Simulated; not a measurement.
Reactions of ClFGaHO, SMILES `[OH][Ga]([F])[Cl]`.

Program: an electronic-structure code. Geometries: PBE0-D4/def2-TZVP. ΔE: electronic, gas phase. CCSD(T)/CBS adds triple-zeta CCSD(T) − MP2 to the extrapolated MP2 energy (def2 sets, frozen cores). This one scheme is used for every species, atoms too. Open shells (•) are unrestricted, without spin–orbit coupling. Spin–orbit coupling would lower the free atoms: a little for F. Bonds to Br, Ga are less sure, by a few kJ/mol each and by 10 to 20 or more in all where they break to atoms, as the def2 sets lack core-valence functions. Scalar relativity is left out up to krypton. Each species was taken in one conformer, which may not be the lowest.

(1) Order these by ΔE at CCSD(T)/CBS, lowest first. (Best estimate.)
A. `[OH][Ga]([F])[Cl]` + BH₃ → `[BH2][Ga]([OH])[F]` + HCl
B. `[OH][Ga]([F])[Cl]` → F• + `[OH][Ga][Cl]`•
C. `[OH][Ga]([F])[Cl]` + `C[SiH2][SiH](F)F` → `C[SiH2][Ga]([F])[Cl]` + `O[SiH](F)F`
D. `[OH][Ga]([F])[Cl]` + `Cl[C@H]1O[C@@H]1Cl` → `[OH][Ga]([Cl])[Cl]` + `F[C@H]1O[C@@H]1Cl`
E. `[OH][Ga]([F])[Cl]` + `CC(Cl)Br` → `[F][Ga]([Cl])[Br]` + `CC(O)Cl`
F. `[OH][Ga]([F])[Cl]` + `F[C](F)F`• → `[O][Ga]([F])[Cl]`• + trifluoromethane
G. `[OH][Ga]([F])[Cl]` + NH₃ → `[NH2][Ga]([F])[Cl]` + H₂O
H. `[OH][Ga]([F])[Cl]` + HBr → `[OH][Ga]([F])[Br]` + HCl

Largest T1 diagnostic: 0.015, for `[OH][Ga][Cl]`•.

Answers

(1) C (-1.28 eV), E (-0.61 eV), D (-0.34 eV), H (-0.13 eV), G (+0.05 eV), F (+0.62 eV), A (+0.99 eV), B (+5.65 eV).

Wall-clock times of runs on species here: PBE0-D4/def2-TZVP vibrational analysis (22 runs), 0.8 s to 3.3 min each. They ran on 2 to 4 threads of various AMD EPYC, Arm Neoverse and Intel Xeon processors (where recorded), plus one NVIDIA H100 GPU for one of the runs. Some shared hosts and GPUs; development build.
